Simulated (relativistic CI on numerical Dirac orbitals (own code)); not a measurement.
**Sensitivity of the levels of Rg⁶⁴⁺ to α and to the nuclear radius**

These numbers are calculated, not measured: Dirac-Coulomb-Breit CI, KLI orbitals optimised for each configuration, derivatives by finite differences, unscaled Slater integrals, QED left out (own radial code, finite nucleus).

CI space (outside the closed core [Ar] 3d10): 4s²4p⁶4d¹⁰4f, 4s²4p⁶4d⁹4f², 4s²4p⁵4d¹⁰4f², 4s²4p⁶4d¹⁰5s, 4s²4p⁶4d¹⁰5p, 4s4p⁶4d¹⁰4f², 4s²4p⁶4d⁹4f5s, 4s²4p⁶4d¹⁰5d. Levels of other configurations are missing.

With x = (α/α₀)² − 1 an excitation energy changes as ω = ω₀ + qx; K = 2q/ω₀ is the relative enhancement. Terms are leading LS components, so labels can repeat. The field-shift factor is F = δν/δ⟨r²⟩ for the transition from the lowest level.

Lowest level 4s²4p⁶4d¹⁰4f ²F°5/2.

| Level | ω₀ (cm⁻¹) | q (cm⁻¹) | K | F (GHz/fm²) |
| --- | --- | --- | --- | --- |
| 4s²4p⁶4d¹⁰4f ²F°7/2 | 357715 | 332100 | 1.86 | 116 |
| 4s²4p⁶4d⁹4f² ⁴F5/2 | 3061819 | 30660 | 0.02 | 499 |
| 4s²4p⁶4d⁹4f² ⁴F3/2 | 3067341 | 41490 | 0.0271 | 500 |
| 4s²4p⁶4d⁹4f² ⁴G7/2 | 3099843 | 33060 | 0.0213 | 503 |
| 4s²4p⁶4d⁹4f² ²K13/2 | 3114283 | 17940 | 0.0115 | 501 |
| 4s²4p⁶4d⁹4f² ⁴H9/2 | 3137458 | 24730 | 0.0158 | 502 |
| 4s²4p⁶4d⁹4f² ²D5/2 | 3155167 | 35190 | 0.0223 | 507 |
| 4s²4p⁶4d⁹4f² ⁴I11/2 | 3155270 | 21420 | 0.0136 | 504 |
| 4s²4p⁶4d⁹4f² ⁴G7/2 | 3194865 | 28900 | 0.0181 | 508 |
| 4s²4p⁶4d⁹4f² ⁴D3/2 | 3195466 | 40280 | 0.0252 | 510 |
| 4s²4p⁶4d⁹4f² ⁴P1/2 | 3222823 | 41470 | 0.0257 | 505 |
| 4s²4p⁶4d⁹4f² ²H9/2 | 3228377 | 27130 | 0.0168 | 510 |
| 4s²4p⁶4d⁹4f² ²D5/2 | 3351614 | 47900 | 0.0286 | 520 |

At this charge energies of transitions that change n are usually good to better than 1 %, and those within a shell (Δn = 0) to a few per cent.
